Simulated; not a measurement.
Charge is removed step by step from the 6s down level of Rn2+, starting from [Xe] 4f14 5d10 6s(up 1, down 1) 6p4. All-electron calculation, scalar-relativistic Kohn-Sham, r2SCAN, spin-polarised, spherical densities, finite nucleus; open shells are filled with parallel spins first (spin-orbit coupling, left out, can overturn this in heavy ions); meta-GGA in the generalised Kohn-Sham scheme; Fermi nuclear charge, rms radius 5.6915 fm. Program: a radial shooting solver on a logarithmic mesh with Libxc functionals.

| removed (e) | E - E(0) (eV) | eigenvalue (eV) | E minus straight line (eV) |
|---|---|---|---|
| 0 | 0.000 | -40.085 | 0.000 |
| 0.125 | 5.084 | -41.305 | -0.542 |
| 0.25 | 10.321 | -42.526 | -0.932 |
| 0.375 | 15.710 | -43.753 | -1.168 |
| 0.5 | 21.254 | -44.992 | -1.251 |
| 0.625 | 26.954 | -46.250 | -1.178 |
| 0.75 | 32.812 | -47.529 | -0.946 |
| 0.875 | 38.830 | -48.822 | -0.553 |
| 1 | 45.010 | -50.098 | 0.000 |

Removing the whole electron costs 45.010 eV by Delta-SCF, against 40.085 eV from minus the eigenvalue at the starting occupation. Slater's transition state (half an electron removed) gives 44.992 eV. Integrating minus the eigenvalue over the occupation (Janak's theorem) gives 45.033 eV. In this scalar-relativistic scheme the density is built from large components alone, so the theorem holds only approximately. The mean slope of the eigenvalue, de/dn, is 10.0 eV per electron.

Cost: 9 timed runs behind this needed 0.29 to 0.3 s of wall time each (median 0.29 s), on one thread (processor not recorded).
